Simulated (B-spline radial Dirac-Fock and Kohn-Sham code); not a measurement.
Ionisation of each subshell: Cm⁴¹⁺

System: the Cm⁴¹⁺ ion, [Kr] 4d10 4f9; nuclear rms radius 5.8153 fm (A = 247).

Method: Dirac-Fock energy differences between relaxed states, corrected for Breit and QED terms. Computed with a B-spline atomic structure program. Correlation and solid-state effects are left out. Energies are counted from the vacuum level.

All terms are in eV, carry their sign (relaxation lowers the binding energy) and add up to the binding energy; ⟨r⟩ is the mean radius of the orbital in the initial state.

```
subshell  −ε (Koopmans)  relaxation    Gaunt  retardation      QED  binding energy  ⟨r⟩ (bohr)
       K       130810.1      -84.68  -616.95        59.84  -298.59        129869.8       0.013
      L1        26317.7      -42.07   -77.69         6.19   -50.90         26153.2       0.053
      L2        25448.2      -48.02  -130.07        12.04    -5.14         25277.0       0.043
      L3        20700.5      -41.29   -80.92        19.69    -6.97         20591.0       0.053
      M1         7974.1      -16.78   -16.55         1.40   -12.09          7930.1       0.137
      M2         7580.0      -18.26   -27.04         2.08    -1.64          7535.1       0.129
      M3         6454.7      -15.19   -16.60         4.19    -1.97          6425.1       0.148
      M4         5844.1      -18.40   -12.50         1.28     0.73          5815.2       0.127
      M5         5622.7      -17.37    -9.07         1.39     0.19          5597.9       0.133
      N1         3175.0       -3.42    -4.80         0.46    -3.51          3163.7       0.291
      N2         2993.3       -3.62    -7.56         0.62    -0.45          2982.3       0.288
      N3         2668.0       -2.72    -4.51         1.22    -0.57          2661.4       0.319
      N4         2380.8       -3.07    -3.08         0.35     0.19          2375.1       0.311
      N5         2319.3       -2.78    -2.17         0.39     0.04          2314.7       0.320
    N6,7         1953.8       -3.44    -0.66         0.08     0.15          1950.0       0.300
```

For the deepest level, K (1s), the Breit terms make up -0.429 % of the binding energy, QED -0.230 % and orbital relaxation -0.065 %.

Spin-orbit splittings: 2p 4686.0 eV, 3p 1110.0 eV, 3d 217.4 eV, 4p 320.9 eV, 4d 60.40 eV.

Going to the tabulated ground configuration of the next ion removes an electron from N6,7 (4f), computed at 1950.0 eV. NIST lists 1890 ± 90 eV as the ionisation energy of this species (theoretical), -59.99 eV from the computed value, within the stated uncertainty.
